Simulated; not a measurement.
Cost and result up the ladder for Cu(acnac)(C2H2) (C₇H₁₀CuNO) (20 atoms). Total charge 0; singlet. Geometry: PBE-D4/def2-SVP.

Cartesian coordinates in Å:
```
Cu -0.8096 1.1139 1.2291
O 0.9915 0.3897 1.2493
C 1.4359 -0.3730 0.3161
C 2.8742 -0.8363 0.4809
C 0.7249 -0.8004 -0.8249
C -0.6176 -0.4724 -1.1547
C -1.1927 -1.0904 -2.4137
N -1.3897 0.3125 -0.4123
H 2.9556 -1.9392 0.3980
H 3.5182 -0.4010 -0.3115
H 3.2553 -0.5131 1.4667
H 1.2603 -1.4556 -1.5270
H -0.4653 -1.0517 -3.2483
H -2.1214 -0.5775 -2.7340
H -1.4331 -2.1608 -2.2416
H -2.3266 0.4339 -0.8092
C -1.0414 2.2243 2.8237
C -2.1182 2.2335 2.1547
H -0.3495 2.4602 3.6332
H -3.1508 2.5034 1.9255
```

The program on 4 threads of Arm Neoverse V1 on a shared host. Times are rough, and most runs start from the orbitals of an earlier one. No level here is sound enough to serve as a yardstick. Binding counts from free atoms at the same level (Cu doublet, O triplet, C triplet, N quartet, H doublet; other spins of the atoms weren't run), without zero-point energy or a counterpoise term.

Run but left out: HF/STO-3G, BHLYP-D4/def2-TZVP, B2PLYP/def2-TZVP (restricted singlet, unstable in another Hartree–Fock run and untested here); MP2/def2-SVP (restricted singlet, unstable towards broken spin symmetry).

| level | functions | wall time |
| --- | --- | --- |
| PBE-D4/def2-SVP | 207 | 3.9 s |
| PBE0-D4/def2-SVP | 207 | 6.5 s |
| PBE-D4/def2-TZVP | 384 | 8 s |
| r2SCAN-D4/def2-TZVP | 384 | 15 s |
| PBE0-D4/def2-TZVP (with forces) | 384 | 25 s |

Problem. Estimate what each level gives for the binding energy per atom (eV).

Solution. 
```
                          level  binding energy per atom (eV)                        remarks
                PBE-D4/def2-SVP                          4.63  restricted SCF unstable in HF
               PBE0-D4/def2-SVP                          4.49  restricted SCF unstable in HF
               PBE-D4/def2-TZVP                          4.55  restricted SCF unstable in HF
            r2SCAN-D4/def2-TZVP                          4.42  restricted SCF unstable in HF
PBE0-D4/def2-TZVP (with forces)                          4.41  restricted SCF unstable in HF
```
